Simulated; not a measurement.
The gradient vanishes at this geometry of [PH4]+.

```xyz
5

P      0.0000     0.0000     0.8583
H      1.0150     0.0000    -0.2146
H      0.0000     1.0150    -0.2146
H     -1.0150     0.0000    -0.2146
H      0.0000    -1.0150    -0.2146
```
Charge +1, spin multiplicity 1.

### Question
A frequency calculation with frozen-core MP2/def2-TZVP, restricted as run follows. What does it show?

### Answer
Saddle of order 2, 928i, 928i cm⁻¹. Harmonic wavenumbers (cm⁻¹): 928i, 928i, 594, 1168, 1225, 2205 (the lowest ones). The lowest imaginary mode moves mainly H3, H5, H4, H2. Stepping along it and relaxing lowers the energy by 329.6 kJ/mol: the bonds are kept, in a shape that is tetrahedral (that point against this one: H–P 1.39 against 1.48 Å; sorted bond angles differing by up to 51°), and the point group is then Td (minimum).
